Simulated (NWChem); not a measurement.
```
                  SMILES  formula  geometry optimised at
-  ---------------------  -------  ---------------------
A    [Cl][HfH]([Cl])[Cl]   HfHCl3          PBE0/def2-SVP
B  [TiH]([Cl])([Cl])[Cl]   TiHCl3          PBE0/def2-SVP
C    [Cl][ZrH]([Cl])[Cl]   ZrHCl3          PBE0/def2-SVP
D                [F][Rb]      RbF  PBE0-D3(BJ)/def2-TZVP
```

Task: Rank by lowest singlet excitation energy, lowest first, as NWChem gives it at PBE/def2-SVPD, TDA; def2 core potentials past Kr.

Result: D (2.99 eV), B (3.63 eV), C (4.34 eV), A (4.85 eV)
